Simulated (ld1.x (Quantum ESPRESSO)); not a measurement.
No (Z = 102): TM semilocal pseudisation with LDA (PZ), scalar-relativistic reference atom.

ld1.x (Quantum ESPRESSO) 7.5 input, shortened:

```
&input
   title='No', zed=102., rel=1, dft='PZ', iswitch=3,
   config='[Rn] 5f14 6d0 7s2 7p0'
 /
 &inputp
   pseudotype=1, tm=.true., lloc=3,
   nlcc=.true., rcore=0.75
 /
4
6S  1  0   2.00   0.00  1.40  1.40  0.0
6P  2  1   6.00   0.00  1.85  1.85  0.0
6D  3  2   0.00   0.00  2.45  2.45  0.0
5F  4  3  14.00   0.00  1.00  1.00  0.0
 &test
   configts(1)='5f14 6s2 6p6 6d0 7s2 7p0'
 /
```

Occupied shells without a wave of their own: 7s. They enter only through the test configuration that unscreens the potential, and ld1.x also counts them in the model core charge.

Poles of the logarithmic derivatives, all-electron (AE) and pseudo (PS). s: poles at -4.7, 3.2 (AE) and -4.7, 3.0 (PS) Ry. p: poles at -1.6 (AE) and -1.6 (PS) Ry. d: poles at 1.5 (AE) and 1.5 (PS) Ry. f: poles at -0.4 (AE) and -0.4 (PS) Ry. Test radius 2.63 bohr.

* Cutoffs needed: 230 Ry and 300 Ry (the cutoffs (Ry, on a coarse ladder) from which the occupation-weighted sum of valence levels, in a spherical-Bessel basis at the reference potential, stays within 10 and 1 mRy of its value at 400 Ry)
* Ghost test: no extra level below or beside the all-electron valence levels (s, p, d, f tested); the semilocal form is local in each channel, so this says nothing of the separable form that plane-wave codes build from it (spherical-Bessel basis up to 400 Ry, 20 bohr box)
* Configuration tests: 1 of 9 tests not solved or not reliable; not counted: 5f14 6s2 6p6 6d0 7s1 7p1 (solver errors, printed error -15.6 eV)

ld1.x takes every shell without a wave as core, so the model core holds the 7s electrons as well and exchange and correlation see them twice. This cancels in the reference configuration, but the file is broken for other ones, and its errors say nothing about a proper core correction.

Run time: the calculation behind this needed 5.4 s of wall time on one thread (processor not recorded).
